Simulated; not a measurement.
CH$_{4}$AlFO$_{2}$. The species carries charge 0 and has multiplicity 1. The bonds changed during the relaxation, so this is another structure than the one it started from.

```xyz
9

O     0.013    1.087   -0.287
Al   -0.567   -0.530   -1.141
C    -0.139   -0.160    0.724
O     1.065   -0.446    1.288
F    -2.157   -0.430   -1.591
H     0.956    1.279   -0.363
H     0.496   -1.107   -2.149
H    -0.870    0.230    1.433
H     1.202    0.078    2.086
```

(1) What are the harmonic wavenumbers in cm⁻¹ at PBE0-D4/def2-TZVP (finite differences of forces, unscaled)? (An estimate is asked.)

(2) Is this a minimum?

(3) Give the ideal-gas thermochemistry at 298.15 K and 1 bar (rigid rotor, harmonic oscillator; point group C1, symmetry number 1).

Answers

(1) Computed: 135, 163, 254, 287, 421, 472, 519, 545, 637, 672, 702, 842, 970, 1141, 1216, 1273, 1439, 1968, 3103, 3786, 3820.

(2) Yes, all 21 modes are real.

(3) Zero-point energy 145.8 kJ/mol; H(298) − E = 165.4 kJ/mol; entropy 329.2 J/(mol·K), of which translation 165.5, rotation 110.1, vibration 53.6; G(298) − E = 67.2 kJ/mol.

Wall-clock times of runs on this molecule (9 atoms): PBE0-D4/def2-TZVP relaxation, 1.9 min; PBE0-D4/def2-TZVP vibrational analysis, 2.3 min. They ran on 2 threads of Arm Neoverse V2. The hosts were shared, so the times are rough. The program was a development build.
